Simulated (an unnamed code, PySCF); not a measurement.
Energy difference 2 R1 → P1, each structure at its B3LYP-D3(BJ)/def2-SVP stationary point, reached from a drawn start (curvature not checked).
R1: Br3Ga (SMILES [Br][Ga]([Br])[Br]), charge 0, multiplicity 1.
P1: Br6Ga2 (SMILES [Br][Ga-]1([Br])[Br+][Ga-]([Br])([Br])[Br+]1), charge 0, multiplicity 1.

P less R. No zero-point or thermal terms; no spin–orbit coupling.

Frozen-core correlation throughout. In cc and def2 sets filled d and f shells under p-block atoms count as core. CBS(a, b) extrapolates the correlation energy as X⁻³ and adds the Hartree–Fock energy of set b.

Run with the unnamed code; PySCF for the D3/D4 terms. Each number belongs to the level named beside it.

PBE/def2-TZVPP gives -0.740 eV for the reaction energy.

**Question.** Where do these levels fall relative to PBE: PBE-D3(BJ)/def2-TZVPP, r2SCAN/def2-TZVPP, PBE0/def2-TZVPP, wB97M-V/def2-TZVPP, MP2/CBS(cc-pVTZ, cc-pVQZ), MP2/CBS(cc-pVTZ, cc-pVQZ) + ΔCCSD(T)/cc-pVTZ.

**Answer.** PBE-D3(BJ)/def2-TZVPP -0.221; r2SCAN/def2-TZVPP -0.187; PBE0/def2-TZVPP -0.057; wB97M-V/def2-TZVPP -0.240; MP2/CBS(cc-pVTZ, cc-pVQZ) -0.349; MP2/CBS(cc-pVTZ, cc-pVQZ) + ΔCCSD(T)/cc-pVTZ -0.239 eV. 0 of 6 lie above PBE; the widest gap is to MP2/CBS(cc-pVTZ, cc-pVQZ).
